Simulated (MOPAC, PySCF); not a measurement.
[Cd(CH3)(N(CH3)2)], neutral singlet in the gas phase. 

Cartesian coordinates (Å):
```xyz
14

Cd     0.1082    -0.1241    -0.0757
C      1.5473     0.4331     1.3353
H      1.5518     1.5252     1.4714
H      2.5507     0.1130     1.0173
H      1.3235    -0.0348     2.3064
N     -1.3175    -0.6299    -1.3999
C     -2.1797    -1.7699    -1.2341
C     -1.4551    -0.0192    -2.6954
H     -3.2544    -1.5018    -1.3527
H     -1.9800    -2.5796    -1.9746
H     -2.0716    -2.2174    -0.2315
H     -1.2077    -0.7127    -3.5330
H     -2.4954     0.3321    -2.8833
H     -0.7975     0.8602    -2.8011
```
Charge 0, spin multiplicity 1.

All levels are single points at this geometry (r2SCAN-D4/def2-SVP); Pople sets use spherical d functions. Orbital energies aren't observables, and empty levels follow the basis.

```tsv
level	HOMO (eV)	LUMO (eV)	gap (eV)	dipole (D)	vertical IE, Delta-SCF (eV)
B3LYP-D3(BJ)/def2-TZVP in PySCF	-5.13	-0.49	4.64	0.96	–
TPSSh-D3(BJ)/def2-TZVP in PySCF	-4.63	-0.49	4.14	0.93	–
B3LYP/6-311+G** (LANL2DZ on Cd) in PySCF	-5.01	-0.74	4.27	1.07	–
BP86/6-31G* (LANL2DZ on Cd) in PySCF	-3.81	-0.79	3.02	1.05	–
M06-2X/6-31G* (LANL2DZ on Cd) in PySCF	-6.26	0.29	6.56	1.03	–
PBE/6-31G* (LANL2DZ on Cd) in PySCF	-3.69	-0.70	2.98	1.05	6.82
HF/6-31G* (LANL2DZ on Cd) in PySCF	-8.21	1.96	10.16	0.91	5.78
PM6 in MOPAC	-6.83	1.86	8.68	0.50	–
PM7 in MOPAC	-7.51	0.71	8.22	0.94	–
```
